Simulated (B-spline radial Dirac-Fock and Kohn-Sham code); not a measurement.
**Mt⁸⁴⁺: L3-M23M23 lines in intermediate coupling**

System: the Mt⁸⁴⁺ ion, configuration 1s2 2s2 2p6 3s2 3p6 3d7 (predicted ground configuration).

The computed values come from a radial atomic solver: Dirac-Fock energy differences between relaxed states, corrected for Breit and QED terms. The two-hole levels come from diagonalising the Coulomb interaction among the jj configurations; intensities are independent-particle Coulomb rates. Kinetic energies are from the vacuum level. The model has no electron correlation. Open outer shells are spectators and are not coupled to the holes.

```tsv
kinetic energy (eV)	J	leading jj holes (weight)	leading LS term (weight)	intensity (%)
1168.3	0	M2M2 (1.00)	³P0 (0.66)	0.2
3592.8	2	M2M3 (1.00)	¹D2 (0.67)	34.9
3607.7	1	M2M3 (1.00)	³P1 (1.00)	15.1
5979.3	0	M3M3 (1.00)	¹S0 (0.66)	11.9
6011.1	2	M3M3 (1.00)	³P2 (0.67)	37.9
```

The strongest line, by its leading LS label ³P2, lies at 6011.1 eV. The mean weight of the leading component is 1.00 in jj and 0.73 in LS coupling, so jj labels describe these levels better.
